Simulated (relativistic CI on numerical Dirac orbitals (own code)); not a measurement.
**Po52+: computed level list**

These numbers are calculated, not measured: Dirac-Coulomb-Breit CI, KLI orbitals optimised for each configuration, model QED (radiative potential, 1s self-energy scaled to tabulated hydrogen-like ionisation energies), unscaled Slater integrals (own radial code, finite nucleus).

CI space (outside the closed core [Ar] 3d10): 4s2 4p2, 4s 4p3, 4s2 4p 4d, 4p4, 4s2 4d2, 4s2 4p 4f, 4s 4p2 4d, 4s 4p2 4f, 4s2 4f2, 4p2 4d2, 4p3 4d, 4s2 4d 4f, 4s 4p 4d2, 4p2 4f2, 4p3 4f, 4s 4p 4d 4f, 4s 4p 4f2, 4p2 4d 4f, 4s2 4d 5s, 4s2 4p 5s, 4p3 5s, 4s2 4f 5s, 4s2 4p 5p, 4s 4p 4d 5s, 4s 4p2 5s, 4s2 4p 5d, 4s 4p 4f 5s, 4p2 4d 5s, 4s2 4p 5f, 4s 4p2 5p, 4s2 4p 5g, 4p2 4f 5s, 4s 4p2 5d, 4s2 5s2, 4s 4p2 5f, 4s2 4p 6s. Levels of other configurations are missing.

The lowest level is 4s2 4p2 3P_0, with 69 % of that term; Hund's rules for 4s2 4p2 give 3P with J = 0, in agreement.

| No. | Configuration | Term | J | E (eV) | % | jj configuration (%) |
| --- | --- | --- | --- | --- | --- | --- |
| 1 | 4s2 4p2 | 3P | 0 | 0.000 | 69 | 4p1/2^2 (100) |
| 2 | 4s2 4p2 | 3P | 1 | 184.479 | 99 | 4p1/2 4p3/2 (99) |
| 3 | 4s2 4p2 | 1D | 2 | 189.728 | 64 | 4p1/2 4p3/2 (99) |
| 4 | 4s 4p3(2P°) | 3P° | 2 | 307.498 | 47 | 4s 4p3/2 (98) |
| 5 | 4s 4p3(2D°) | 3D° | 1 | 325.767 | 32 | 4s 4p3/2 (94) |
| 6 | 4s2 4p 4d | 3F° | 2 | 373.662 | 75 | 4p1/2 4d3/2 (99) |
| 7 | 4s2 4p2 | 3P | 2 | 378.192 | 64 | 4p3/2^2 (99) |
| 8 | 4s2 4p2 | 1S | 0 | 389.485 | 68 | 4p3/2^2 (99) |
| 9 | 4s2 4p 4d | 3D° | 1 | 397.522 | 50 | 4p1/2 4d3/2 (94) |
| 10 | 4s2 4p 4d | 3P° | 2 | 425.006 | 45 | 4p1/2 4d5/2 (96) |
| 11 | 4s2 4p 4d | 3F° | 3 | 426.052 | 51 | 4p1/2 4d5/2 (97) |
| 12 | 4s 4p3(2D°) | 3D° | 2 | 487.921 | 49 | 4s 4p1/2 4p3/2^2 (95) |
| 13 | 4s 4p2(1S)<2S> 4d | 3D | 1 | 498.456 | 43 | 4s 4p1/2^2 4d3/2 (99) |
| 14 | 4s 4p3(2D°) | 3D° | 3 | 498.625 | 95 | 4s 4p1/2 4p3/2^2 (95) |
| 15 | 4s 4p2(1S)<2S> 4d | 3D | 2 | 503.088 | 30 | 4s 4p1/2^2 4d3/2 (96) |
| 16 | 4s 4p3(2P°) | 3P° | 0 | 505.439 | 95 | 4s 4p1/2 4p3/2^2 (95) |
| 17 | 4s 4p3(2P°) | 3P° | 1 | 514.875 | 45 | 4s 4p1/2 4p3/2^2 (94) |
| 18 | 4s 4p3(2D°) | 1D° | 2 | 517.144 | 69 | 4s 4p1/2 4p3/2^2 (91) |
| 19 | 4s 4p3(4S°) | 3S° | 1 | 519.216 | 38 | 4s 4p1/2 4p3/2^2 (97) |
| 20 | 4s 4p2(1S)<2S> 4d | 3D | 3 | 546.958 | 34 | 4s 4p1/2^2 4d5/2 (97) |
| 21 | 4s 4p2(3P)<4P> 4d | 3F | 2 | 556.770 | 28 | 4s 4p1/2^2 4d5/2 (95) |
| 22 | 4s2 4p 4d | 3D° | 2 | 578.502 | 49 | 4p3/2 4d3/2 (91) |
| 23 | 4s2 4p 4d | 3P° | 1 | 580.597 | 55 | 4p3/2 4d3/2 (94) |
| 24 | 4s2 4p 4d | 3F° | 3 | 580.648 | 45 | 4p3/2 4d3/2 (95) |
| 25 | 4s2 4p 4d | 3P° | 0 | 580.741 | 95 | 4p3/2 4d3/2 (95) |
| 26 | 4s2 4p 4d | 3F° | 4 | 605.065 | 99 | 4p3/2 4d5/2 (99) |
| 27 | 4s2 4p 4d | 3P° | 2 | 610.854 | 44 | 4p3/2 4d5/2 (95) |
| 28 | 4s2 4p 4d | 3D° | 3 | 627.591 | 59 | 4p3/2 4d5/2 (95) |
| 29 | 4s2 4p 4f | 3G | 3 | 629.870 | 70 | 4p1/2 4f5/2 (95) |
| 30 | 4s2 4p 4d | 1P° | 1 | 631.038 | 63 | 4p3/2 4d5/2 (96) |
| 31 | 4s2 4p 4f | 3F | 2 | 637.364 | 46 | 4p1/2 4f5/2 (95) |
| 32 | 4p4 | 3P | 2 | 639.881 | 57 | 4p3/2^2 (85) |
| 33 | 4s2 4p 4f | 3D | 3 | 646.271 | 50 | 4p1/2 4f7/2 (95) |
| 34 | 4s2 4p 4f | 3G | 4 | 646.442 | 42 | 4p1/2 4f7/2 (95) |
| 35 | 4p4 | 1S | 0 | 649.251 | 55 | 4p3/2^2 (86) |
| 36 | 4s 4p2(3P)<4P> 4d | 5D | 0 | 671.295 | 83 | 4s 4p1/2 4p3/2 4d3/2 (95) |
| 37 | 4s 4p2(3P)<4P> 4d | 5D | 1 | 671.620 | 53 | 4s 4p1/2 4p3/2 4d3/2 (99) |
| 38 | 4s 4p2(3P)<4P> 4d | 5F | 2 | 672.467 | 43 | 4s 4p1/2 4p3/2 4d3/2 (94) |
| 39 | 4s 4p2(3P)<4P> 4d | 5F | 3 | 676.028 | 43 | 4s 4p1/2 4p3/2 4d3/2 (95) |
| 40 | 4s 4p2(1D)<2D> 4d | 3G | 4 | 686.366 | 29 | 4s 4p1/2 4p3/2 4d3/2 (90) |
| 41 | 4s 4p2(3P)<2P> 4d | 3F | 2 | 695.004 | 65 | 4s 4p1/2 4p3/2 4d3/2 (90) |
| 42 | 4s 4p3(2P°) | 3P° | 2 | 697.392 | 49 | 4s 4p3/2^3 (96) |
| 43 | 4s 4p2(3P)<4P> 4d | 3D | 3 | 699.298 | 31 | 4s 4p1/2 4p3/2 4d3/2 (88) |
| 44 | 4s 4p2(1D)<2D> 4d | 3P | 1 | 700.350 | 22 | 4s 4p1/2 4p3/2 4d3/2 (96) |
| 45 | 4s 4p2(1D)<2D> 4d | 3D | 2 | 701.174 | 30 | 4s 4p1/2 4p3/2 4d3/2 (92) |
| 46 | 4s 4p2(3P)<2P> 4d | 3D | 1 | 703.323 | 38 | 4s 4p1/2 4p3/2 4d3/2 (95) |
| 47 | 4s 4p2(1D)<2D> 4d | 3G | 3 | 705.075 | 44 | 4s 4p1/2 4p3/2 4d3/2 (94) |
| 48 | 4s 4p2(3P)<4P> 4d | 5D | 4 | 709.304 | 48 | 4s 4p1/2 4p3/2 4d5/2 (99) |
| 49 | 4s 4p3(2P°) | 1P° | 1 | 716.248 | 37 | 4s 4p3/2^3 (97) |
| 50 | 4s 4p2(1D)<2D> 4d | 3D | 1 | 717.726 | 50 | 4s 4p1/2 4p3/2 4d3/2 (84) |
| 51 | 4s 4p2(1D)<2D> 4d | 3G | 5 | 722.190 | 59 | 4s 4p1/2 4p3/2 4d5/2 (98) |
| 52 | 4s 4p2(1D)<2D> 4d | 3P | 0 | 722.669 | 75 | 4s 4p1/2 4p3/2 4d3/2 (83) |
| 53 | 4s 4p2(3P)<4P> 4d | 3P | 2 | 723.212 | 36 | 4s 4p1/2 4p3/2 4d5/2 (88) |
| 54 | 4s 4p2(3P)<2P> 4d | 3F | 2 | 724.208 | 31 | 4s 4p1/2 4p3/2 4d3/2 (80) |
| 55 | 4s 4p2(3P)<4P> 4d | 3F | 3 | 730.639 | 41 | 4s 4p1/2 4p3/2 4d5/2 (93) |
| 56 | 4s 4p2(3P)<4P> 4d | 3P | 1 | 736.385 | 41 | 4s 4p1/2 4p3/2 4d5/2 (80) |
| 57 | 4s 4p2(1D)<2D> 4d | 3D | 3 | 736.658 | 59 | 4s 4p1/2 4p3/2 4d5/2 (93) |
| 58 | 4s 4p2(1D)<2D> 4d | 1G | 4 | 738.846 | 44 | 4s 4p1/2 4p3/2 4d5/2 (91) |
| 59 | 4s 4p2(1D)<2D> 4d | 1D | 2 | 739.110 | 36 | 4s 4p1/2 4p3/2 4d5/2 (88) |
| 60 | 4s 4p2(3P)<2P> 4d | 3D | 3 | 745.760 | 41 | 4s 4p1/2 4p3/2 4d5/2 (95) |
| 61 | 4s 4p2(3P)<2P> 4d | 3F | 4 | 747.210 | 51 | 4s 4p1/2 4p3/2 4d5/2 (92) |
| 62 | 4s 4p2(3P)<4P> 4d | 3D | 1 | 747.906 | 41 | 4s 4p1/2 4p3/2 4d5/2 (94) |
| 63 | 4s 4p2(1D)<2D> 4d | 3P | 1 | 755.562 | 29 | 4s 4p1/2 4p3/2 4d5/2 (95) |
| 64 | 4s 4p2(3P)<4P> 4d | 3P | 0 | 756.640 | 46 | 4s 4p1/2 4p3/2 4d5/2 (88) |
| 65 | 4s 4p2(1D)<2D> 4d | 3D | 2 | 756.990 | 45 | 4s 4p1/2 4p3/2 4d5/2 (93) |
| 66 | 4s 4p2(1S)<2S> 4f | 3F° | 2 | 757.332 | 42 | 4s 4p1/2^2 4f5/2 (98) |
| 67 | 4s 4p2(1S)<2S> 4f | 3F° | 3 | 757.904 | 28 | 4s 4p1/2^2 4f5/2 (94) |
| 68 | 4s 4p2(1D)<2D> 4d | 1F | 3 | 759.052 | 42 | 4s 4p1/2 4p3/2 4d5/2 (92) |
| 69 | 4s 4p2(3P)<2P> 4d | 3P | 2 | 762.164 | 40 | 4s 4p1/2 4p3/2 4d5/2 (91) |
| 70 | 4s 4p2(1S)<2S> 4f | 3F° | 4 | 770.350 | 36 | 4s 4p1/2^2 4f7/2 (98) |

Energies count from the lowest computed level; ° marks odd parity. Percentages are summed over parent terms; the parents shown are those of the largest component, closed shells are left out there, and <> holds an intermediate term. Filled j subshells are mostly left out of the jj labels.

The mean weight of the leading LS term, summed over parents, in these 70 levels is 51 %, and that of the leading jj configuration (from the same eigenvectors) 94 %, so the LS labels are nominal.

At this charge energies of transitions that change n are usually good to better than 1 %, and those within a shell (Δn = 0) to a few per cent.

LS names give the leading component of a level, which can be under half, so a name can repeat, a term be missing and a line seem to break the LS rules.

The run behind this took 2 s on one thread (processor not recorded).
